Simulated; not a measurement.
C₄H₁₁Ge, charge +1, singlet, at a GFN2-xTB geometry (a state made from the parent by changing its charge); PBE/STO-3G.

The program was given this input:
Input:
```yaml
crystal:
  periodic: [false, false, false]
  atoms:
    - {symbol: C, position_ang: [-2.33340992, -0.63939662, 1.51171366]}
    - {symbol: C, position_ang: [-1.16621389, -0.70115330, 0.53092335]}
    - {symbol: C, position_ang: [-1.61245654, -0.36130736, -0.88704989]}
    - {symbol: C, position_ang: [-0.07879338, 0.29496389, 0.96632445]}
    - {symbol: Ge, position_ang: [1.28939381, 0.34124100, -0.48442085]}
    - {symbol: H, position_ang: [-3.09675328, -1.35495684, 1.21844561]}
    - {symbol: H, position_ang: [-2.77908683, 0.35185448, 1.52058642]}
    - {symbol: H, position_ang: [-2.00948035, -0.88551293, 2.51892825]}
    - {symbol: H, position_ang: [-0.75224867, -1.71707379, 0.54369078]}
    - {symbol: H, position_ang: [-2.02538565, 0.64591015, -0.93716375]}
    - {symbol: H, position_ang: [-0.74314309, -0.41322516, -1.57697891]}
    - {symbol: H, position_ang: [-2.36073440, -1.06247689, -1.24842359]}
    - {symbol: H, position_ang: [0.38816384, 0.00332565, 1.91207573]}
    - {symbol: H, position_ang: [-0.48841601, 1.30663277, 1.07396629]}
    - {symbol: H, position_ang: [1.67556514, 1.55249529, -1.34548512]}
    - {symbol: H, position_ang: [2.07615953, -0.90532411, -0.90964425]}
basis:
  gaussian:
    orbitals: STO-3G
hamiltonian:
  xc: pbe
total_charge: 1
```

What the program printed (banner, timings and long lists left out):

```
Functional definition: PBE
620 factors; integrals over basis functions are off by at most 4.9e-5 eV
mean field evaluation 1: about -59912.9652 eV, gradient 2.9e2 eV
mean field evaluation 2: about -59834.3339 eV, gradient 1.7e2 eV
mean field evaluation 4: about -60086.3742 eV, gradient 9.3e1 eV
mean field evaluation 8: about -60106.6153 eV, gradient 5.1e1 eV
mean field evaluation 16: about -60119.8878 eV, gradient 9.3e-5 eV
mean field -60119.88777777 eV, -2209.3651251096 hartree, gradient 1.3e-5 eV, S^2 0.000000; 0 other end points of the search recorded, 0 dependent functions left out
reference -60119.88780615 eV, -2209.3651261524 hartree; 33, 33 occupied and 16, 16 virtual orbitals, 620 factors
Total energy: -60119.88780615 eV, -2209.3651261524 hartree
```
